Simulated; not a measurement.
Results of a calculation; reference values are marked as such.
The americium ion Am3+, configuration [Rn] 5f6. Code: a radial shooting solver on a logarithmic mesh with Libxc functionals. Model: scalar-relativistic Kohn-Sham, SCAN, spin-polarised, spherical densities, finite nucleus; open shells are filled with parallel spins first (spin-orbit coupling, left out, can overturn this in heavy ions); meta-GGA in the generalised Kohn-Sham scheme; Fermi nuclear charge, rms radius 5.9048 fm.

Normalised radial functions P(r) = r R(r), r in bohr:

r            5d up  6s down    6p up
0.0006116   0.0000   0.0538   0.0011
0.0007119   0.0000   0.0594   0.0014
0.0008222   0.0000   0.0651   0.0018
0.0009496   0.0000   0.0712   0.0023
0.001105    0.0000   0.0780   0.0029
0.001277    0.0001   0.0848   0.0037
0.001474    0.0001   0.0918   0.0046
0.001703    0.0001   0.0990   0.0058
0.001982    0.0002   0.1066   0.0073
0.002289    0.0003   0.1136   0.0092
0.002644    0.0004   0.1202   0.0115
0.003078    0.0006   0.1265   0.0145
0.003555    0.0009   0.1313   0.0180
0.004105    0.0013   0.1345   0.0224
0.004779    0.0019   0.1356   0.0281
0.005519    0.0028   0.1339   0.0347
0.006374    0.0040   0.1286   0.0426
0.007361    0.0059   0.1191   0.0520
0.00857     0.0086   0.1037   0.0637
0.009897    0.0124   0.0833   0.0765
0.01143     0.0177   0.0568   0.0908
0.01331     0.0257   0.0224   0.1074
0.01537     0.0362  -0.0159   0.1239
0.01775     0.0507  -0.0581   0.1401
0.02066     0.0714  -0.1042   0.1553
0.02386     0.0975  -0.1453   0.1658
0.02756     0.1312  -0.1789   0.1699
0.03182     0.1735  -0.1989   0.1647
0.03705     0.2280  -0.1982   0.1457
0.04279     0.2879  -0.1713   0.1124
0.04941     0.3532  -0.1160   0.0631
0.05753     0.4218  -0.0290  -0.0046
0.06644     0.4771   0.0714  -0.0779
0.07673     0.5100   0.1723  -0.1499
0.08932     0.5040   0.2545  -0.2094
0.1032      0.4440   0.2834  -0.2333
0.1191      0.3208   0.2444  -0.2114
0.1376      0.1332   0.1327  -0.1371
0.1602     -0.1191  -0.0454  -0.0091
0.185      -0.3732  -0.2264   0.1338
0.2136     -0.5907  -0.3595   0.2591
0.2487     -0.7187  -0.3862   0.3256
0.2872     -0.6928  -0.2736   0.2918
0.3317     -0.5016  -0.0433   0.1566
0.3862     -0.1399   0.2542  -0.0651
0.446       0.2951   0.4873  -0.2887
0.515       0.7277   0.5716  -0.4466
0.5948      1.0731   0.4580  -0.4782
0.6925      1.2726   0.1457  -0.3470
0.7997      1.2770  -0.2470  -0.0905
0.9236      1.1309  -0.6356   0.2387
1.075       0.8807  -0.9239   0.5755
1.242       0.6219  -1.0253   0.8075
1.434       0.3935  -0.9738   0.9149
1.669       0.2137  -0.8038   0.8917
1.928       0.1049  -0.5920   0.7710
2.227       0.0454  -0.3873   0.5971
2.572       0.0173  -0.2217   0.4111
2.994       0.0050  -0.1047   0.2423
3.457       0.0013  -0.0436   0.1280
3.993       0.0003  -0.0150   0.0583
4.648       0.0000  -0.0039   0.0212
5.368       0.0000  -0.0008   0.0067

5d up: eigenvalue -142.17 eV, 2 radial nodes at r = 0.150, 0.405 bohr, <r> = 0.821 bohr, 90 % of the charge inside 1.19 bohr. 6s down: eigenvalue -76.822 eV, 5 radial nodes at r = 0.0145, 0.0601, 0.155, 0.339, 0.732 bohr, <r> = 1.39 bohr, 90 % of the charge inside 1.98 bohr. 6p up: eigenvalue -49.741 eV, 4 radial nodes at r = 0.0570, 0.162, 0.371, 0.834 bohr, <r> = 1.68 bohr, 90 % of the charge inside 2.40 bohr.

Empty levels of this run are not shown, since the potential may be unsettled where no density lies.

Run time: the run behind this took 0.36 s of wall time on one thread (processor not recorded).
